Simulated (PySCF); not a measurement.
# Polarisability and C₆ of Po (polonium, neutral)

[Xe] 4f14 5d10 6s2 6p4, high-spin 3P determinant. Calculation: PySCF 2.14, in ANO-RCC-VTZP (8s7p5d3f2g, 93 functions); scalar relativity by spin-free X2C-1e. Coupled (time-dependent) response in atomic units; α is the mean over directions. The basis has no added diffuse functions, which lowers α and C₆.

| method | mean α (bohr³) | α xx, yy, zz | C₆ (like pair) | S(−4) |
| --- | --- | --- | --- | --- |
| UHF | 32.37 | 29.78, 37.54, 29.78 | 401.9 | 181.8 |
| PBE | 34.16 | 31.18, 40.11, 31.18 | 423.7 | 228.6 |

S(−4) is the Cauchy moment in α(ω) = α(0) + S(−4) ω² + …

Reference α: 44 ± 4 bohr³ (recommended; Schwerdtfeger and Nagle, table of static dipole polarizabilities (2023 update)). Published C₆: 424.0 (Gould and Bucko (2016)).

Spin-orbit coupling is absent.

α(iu) at PBE:

| u (hartree) | α(iu) (bohr³) |
| --- | --- |
| 0 | 34.16 |
| 0.0500 | 33.60 |
| 0.100 | 32.10 |
| 0.200 | 27.70 |
| 0.300 | 23.18 |
| 0.500 | 16.14 |
| 0.750 | 10.79 |
| 1.00 | 7.722 |
| 1.50 | 4.630 |
| 2.00 | 3.155 |
| 3.00 | 1.778 |
| 5.00 | 0.8064 |

A single London oscillator, α(iu) = α/(1 + u²/ω²), gives C₆ = (3/4) ω α². Matching the computed C₆ needs ω = 4 × 423.7 / (3 × 34.16²) = 0.484 hartree.

The components differ because the open shell of this determinant is not spherical; for a pure term their mean is the scalar polarisability.

Spin-orbit coupling is strong in this species (close to jj coupling), so the high-spin LS determinant is a model state, not a physical level.
